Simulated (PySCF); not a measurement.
## Highest orbital energy against ionisation energy along group 16

Calculated with PySCF 2.14, no spin-orbit coupling. Each cell gives −ε(HOMO) / ΔSCF in eV; NIST values include spin-orbit coupling, (s) semi-empirical, (t) theoretical.

```csv
species,UHF,LDA,PBE,PBE0,r2SCAN,NIST (lowest levels)
"O(2+) (x2c-TZVPPall with one added diffuse shell each of s, p, d type, spin-free X2C)",55.785 / 54.600,44.978 / 55.412,45.057 / 55.264,47.893 / 55.297,46.123 / 55.595,54.936 (s)
"S(2+) (x2c-TZVPPall with one added diffuse shell each of s, p, d type, spin-free X2C)",34.710 / 34.148,28.848 / 34.874,28.947 / 34.833,30.570 / 34.871,29.469 / 35.016,34.86 ± 0.04 (s)
"Se(2+) (x2c-TZVPPall with one added diffuse shell each of s, p, d type, spin-free X2C)",31.444 / 30.991,26.317 / 31.758,26.283 / 31.570,27.768 / 31.631,26.797 / 31.828,31.697 ± 0.019
"Te(2+) (x2c-TZVPPall with one added diffuse shell each of s, p, d, f type, spin-free X2C)",27.319 / 26.942,23.051 / 27.706,22.964 / 27.484,24.247 / 27.550,23.367 / 27.652,27.84 ± 0.04
"Po(2+) (x2c-TZVPPall with one added diffuse shell each of s, p, d, f type, spin-free X2C)",26.005 / 25.655,21.994 / 26.436,21.869 / 26.180,23.097 / 26.247,22.263 / 26.328,27.3 ± 0.7 (s)
```

**Question.** How far is −ε(HOMO) from ΔSCF on average for each method, and why?

**Answer.** UHF 0.59 eV; LDA -6.20 eV; PBE -6.04 eV; PBE0 -4.40 eV; r2SCAN -5.68 eV. Hartree-Fock orbital energies lack relaxation and so exceed the ΔSCF value; semilocal functionals have convex E(N) from self-interaction, so their HOMO lies far too high; exact exchange moves hybrids part of the way back.
